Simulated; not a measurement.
Coupled-cluster run, `CC(C)(C)N[SiH3]`.

```yaml
crystal:
  periodic: [false, false, false]
  atoms:
    - {symbol: C, position_ang: [-0.500780, -1.617430, 0.018020]}
    - {symbol: C, position_ang: [0.319616, -0.335710, -0.133677]}
    - {symbol: C, position_ang: [1.806725, -0.671345, -0.113293]}
    - {symbol: C, position_ang: [-0.031672, 0.343712, -1.450724]}
    - {symbol: N, position_ang: [0.040467, 0.589426, 0.963139]}
    - {symbol: Si, position_ang: [-1.242212, 1.727805, 1.061646]}
    - {symbol: H, position_ang: [-0.296208, -2.320617, -0.794065]}
    - {symbol: H, position_ang: [-1.569740, -1.391093, 0.014992]}
    - {symbol: H, position_ang: [-0.263186, -2.114047, 0.962774]}
    - {symbol: H, position_ang: [2.403653, 0.235189, -0.231353]}
    - {symbol: H, position_ang: [2.063299, -1.367758, -0.915339]}
    - {symbol: H, position_ang: [2.082924, -1.140167, 0.836083]}
    - {symbol: H, position_ang: [0.541775, 1.264158, -1.578541]}
    - {symbol: H, position_ang: [0.186081, -0.320249, -2.289554]}
    - {symbol: H, position_ang: [-1.096835, 0.592067, -1.500267]}
    - {symbol: H, position_ang: [0.393144, 0.254129, 1.847128]}
    - {symbol: H, position_ang: [-1.220499, 2.236410, 2.458110]}
    - {symbol: H, position_ang: [-2.599963, 1.167284, 0.782557]}
    - {symbol: H, position_ang: [-1.058291, 2.863839, 0.118665]}
basis:
  gaussian: {orbitals: def2-SVP}
correlation: {method: ccsd_t}
```

```sh
$ dft run in.yaml --threads 4 --pin off --events-out ev --progress --plain --max-ram 11315MiB
```

Log, shortened:

```
Functional definition: HF
1562 factors; integrals over basis functions are off by at most 1.3e-3 eV
mean field evaluation 1: about -13660.9860 eV, gradient 3.9e1 eV
mean field evaluation 2: about -13660.9911 eV, gradient 3.9e1 eV
mean field evaluation 4: about -13665.3682 eV, gradient 4.8e0 eV
mean field evaluation 8: about -13665.4360 eV, gradient 8.9e-5 eV
mean field -13665.43596987 eV, -502.1955091276 hartree, gradient 1.2e-6 eV, S^2 0.000000; 0 other end points of the search recorded, 0 dependent functions left out
10 core orbitals not correlated: weight in the atoms' cores, before any rotation towards them, 1.000 or more for the frozen orbitals, at most 0.000 for the correlated occupied ones
reference -13665.43596987 eV, -502.1955091276 hartree; 19, 19 occupied and 124, 124 virtual orbitals, 1562 factors
second order -23.37513833 eV of doubles, -0.00000000 eV of singles
cycle   1  -24.85013865 eV  change    -1.5e0 eV  update   1.0e-1
cycle   2  -25.54207506 eV  change   -6.9e-1 eV  update   2.9e-2
cycle   3  -25.64095832 eV  change   -9.9e-2 eV  update   1.1e-2
cycle   4  -25.63989382 eV  change    1.1e-3 eV  update   2.8e-3
cycle   5  -25.64077574 eV  change   -8.8e-4 eV  update   9.9e-4
cycle   6  -25.64069080 eV  change    8.5e-5 eV  update   3.0e-4
cycle   7  -25.64055932 eV  change    1.3e-4 eV  update   1.1e-4
cycle   8  -25.64055596 eV  change    3.4e-6 eV  update   4.1e-5
perturbative correction -0.75114169 eV, -0.0276039478 hartree
Total energy: -13691.82766752 eV, -503.1653861272 hartree
```

It took 37 s on 4 threads of an Arm Neoverse V2 on a shared host, with 1.5 GiB of host memory at the peak.

MP2 recovers 88.6 % of the CCSD(T) correlation energy and the triples give 2.8 %; T1 = 0.0087.
